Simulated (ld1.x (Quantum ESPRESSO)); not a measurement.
**Scattering properties, ultrasoft potential for H**

hydrogen, ultrasoft, made with ld1.x (Quantum ESPRESSO) 7.5 (PBEsol, scalar-relativistic). Core none, reference 1s1. Waves: 1s (bound): rcut 0.75, rcutus 1.05 bohr; 1s channel at 3.55 Ry: rcut 0.75, rcutus 1.05 bohr; 2p channel at 0.35 Ry: rcut 0.70, rcutus 1.00 bohr; 2p channel at 2.85 Ry: rcut 0.70, rcutus 1.00 bohr. Local part: all-electron potential smoothed inside 0.80 bohr (lloc = -1). Core correction: none. Augmentation charge: built from norm-conserving waves at rcut, not smoothed further.

The phase is arctan(r·u′/u) with u = r·R(r), unwrapped; energies in Ry, scanned from -2 to 5 Ry. A pole is an energy at which the radial function vanishes at the test radius. The pseudo phase is shifted by a multiple of π to meet the all-electron one at the reference energy, and phase errors are pseudo minus all-electron; the curves can meet again beyond the range given. Levels narrower than the energy grid can be missing from the lists of poles.

```
channel  radius (bohr)  reference energy (Ry)  poles, all-electron  poles, pseudo  unbroken range about the reference energy with phases within 0.05 rad  phase error 1 Ry above the reference energy (rad)
      s           1.16                  -0.47                 3.59           3.59                                                        the whole range                                             +0.000
      p           1.16                   0.35                 none           none                                                        the whole range                                             +0.000
```

Phases in the p channel:

```json
{"E (Ry)": "-2.00", "all-electron": "1.131", "pseudo": "1.131"}
{"E (Ry)": "-1.52", "all-electron": "1.106", "pseudo": "1.106"}
{"E (Ry)": "-1.04", "all-electron": "1.077", "pseudo": "1.077"}
{"E (Ry)": "-0.56", "all-electron": "1.044", "pseudo": "1.044"}
{"E (Ry)": "-0.08", "all-electron": "1.004", "pseudo": "1.004"}
{"E (Ry)": "0.40", "all-electron": "0.957", "pseudo": "0.957"}
{"E (Ry)": "0.88", "all-electron": "0.899", "pseudo": "0.899"}
{"E (Ry)": "1.36", "all-electron": "0.828", "pseudo": "0.828"}
{"E (Ry)": "1.84", "all-electron": "0.739", "pseudo": "0.739"}
{"E (Ry)": "2.32", "all-electron": "0.625", "pseudo": "0.625"}
{"E (Ry)": "2.80", "all-electron": "0.478", "pseudo": "0.478"}
{"E (Ry)": "3.28", "all-electron": "0.293", "pseudo": "0.293"}
{"E (Ry)": "3.76", "all-electron": "0.069", "pseudo": "0.069"}
{"E (Ry)": "4.24", "all-electron": "-0.180", "pseudo": "-0.181"}
{"E (Ry)": "4.72", "all-electron": "-0.428", "pseudo": "-0.428"}
```

Cost: the calculation behind this took 1.7 s of wall time on one thread (processor not recorded).
